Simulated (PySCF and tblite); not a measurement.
Values are calculated unless marked as measured or tabulated.
Stationary points of C5H7BClF at GFN2-xTB, in Å:

Structure A

```
 1 C    -1.792    1.266    0.006
 2 C    -1.810   -0.093   -0.609
 3 C    -0.853   -0.998   -0.474
 4 C     0.378   -0.814    0.304
 5 C     1.539   -0.355   -0.190
 6 F     1.557   -0.013   -1.513
 7 B     2.869   -0.161    0.574
 8 Cl    2.940   -0.557    2.218
 9 H    -2.686    1.416    0.611
10 H    -1.793    2.025   -0.776
11 H    -0.912    1.405    0.628
12 H    -2.681   -0.324   -1.207
13 H    -0.936   -1.962   -0.962
14 H     0.355   -1.093    1.349
15 H     3.823    0.258    0.040
```

Structure B

```
 1 C    -1.597    1.304   -0.728
 2 C    -1.797   -0.144   -0.998
 3 C    -0.940   -1.131   -0.723
 4 C     0.391   -1.009   -0.175
 5 C     1.350   -0.115   -0.497
 6 F     1.081    0.783   -1.492
 7 B     2.761   -0.021    0.115
 8 Cl    3.209   -1.100    1.345
 9 H    -2.533    1.761   -0.412
10 H    -1.269    1.808   -1.638
11 H    -0.840    1.469    0.035
12 H    -2.757   -0.407   -1.423
13 H    -1.262   -2.155   -0.875
14 H     0.677   -1.764    0.546
15 H     3.529    0.787   -0.246
```

Structure C

```
 1 C    -2.237    1.045   -0.091
 2 C    -1.807    0.093   -1.149
 3 C    -0.591   -0.444   -1.322
 4 C     0.558   -0.200   -0.503
 5 C     1.778   -0.753   -0.698
 6 F     1.910   -1.603   -1.762
 7 B     3.042   -0.534    0.150
 8 Cl    2.967    0.507    1.489
 9 H    -3.067    0.616    0.471
10 H    -2.603    1.962   -0.553
11 H    -1.439    1.296    0.599
12 H    -2.588   -0.182   -1.847
13 H    -0.436   -1.126   -2.148
14 H     0.469    0.469    0.340
15 H     4.054   -1.067   -0.104
```

The path came from a restrained scan, a climbing-image band and a saddle search at GFN2-xTB; energies are PBE0/pcSseg-1 + D3(BJ)//GFN2-xTB, thermal terms GFN2-xTB.

Problem. Which structure is a saddle point, and along which motion?

Solution. A: one imaginary mode (77i cm⁻¹ at GFN2-xTB, mostly on F6, C1, C3), along the rotation about the C3–C4 bond (torsion C2–C3–C4–C5 from -180° to -43°, rising).

Problem. Give their symmetry and energies above the lowest.

Solution. A C1, 8.3 kcal/mol; B C1, 3.8 kcal/mol; C Cs, 0.0 kcal/mol.

Cost: the run behind this (15 atoms in its input) took 3.3 min of wall time on one thread of Intel Xeon at 2.5 GHz, with a peak memory of 0.84 GiB. The host was shared with other jobs, which can slow a run.
